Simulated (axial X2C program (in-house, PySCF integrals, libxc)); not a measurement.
## Spin–orbit effects down a group: molecules with Si (ions), PBE0

Calculated with an in-house relativistic program for diatomic molecules, spin-free (one-electron X2C) or two-component (2c: spin–orbit coupling with atomic mean-field Coulomb and Gaunt terms, which also bring small scalar terms), in Dyall basis sets with cores contracted in-house; open shells are unrestricted.

Basis sets: At dyall-acv3z, Br dyall-acv3z, Cl dyall-av3z, F dyall-av3z, I dyall-acv3z, Si dyall-av3z.

| molecule | spin-free state | Re (Å) | ωe (cm⁻¹) | De (eV) | 2c state | Re 2c (Å) | ωe 2c (cm⁻¹) | De 2c (eV) |
| --- | --- | --- | --- | --- | --- | --- | --- | --- |
| SiF⁻ | M_S = 1, Λ = 0 | 1.697 | 664.8 | 3.66 | Ω = 1 | 1.697 | 664.8 | 3.66 |
| SiCl⁻ | M_S = 1, Λ = 0 | 2.243 | 369.4 | 2.16 | Ω = 1 | 2.243 | 369.3 | 2.16 |
| SiBr⁻ | M_S = 1, Λ = 0 | 2.420 | 289.9 | 1.92 | Ω = 1 | 2.421 | 289.4 | 1.92 |
| SiI⁻ | M_S = 1, Λ = 0 | 2.649 | 247.9 | 1.70 | Ω = 1 | 2.652 | 246.5 | 1.70 |
| SiAt⁻ | M_S = 1, Λ = 0 | 2.748 | 228.9 | 1.63 | Ω = 1 | 2.775 | 219.9 | 1.65 |

Fragments in 2c: Si + F-, Cl- + Si, Br- + Si, I- + Si, At- + Si. Each entry is the lowest single determinant of a limited PBE0 search at one distance. De goes to single-determinant-based atoms at the same level (for ions the charge split of lowest energy) and is withheld (n/a) where an atom does not fit its ground term or J level. Main or longest-lived isotopes. One determinant is a doubtful description, or other states lie close, for SiF⁻, SiCl⁻, SiBr⁻, SiI⁻, SiAt⁻; these need not be ground states, and all values refer to the states named. Some open-shell Ω = 0 determinants are out of reach, so the Ω given for SiF⁻, SiCl⁻, SiBr⁻, SiI⁻, SiAt⁻ need not be the lowest component. With several unpaired electrons the Ω given is that of one determinant, not necessarily of the lowest component. Some light 2c atoms are not at their ground J level, so De misses part of their lowering (0.04 eV or less). The functionals have no current term, which raises determinants with orbital currents.

Timing: 10 timed runs behind this (inputs of 2 atoms) took 2.8 to 15 s of wall time each (median 4.8 s), on one thread of various Arm Neoverse and Intel Xeon processors (where recorded). Some hosts were shared with other jobs.
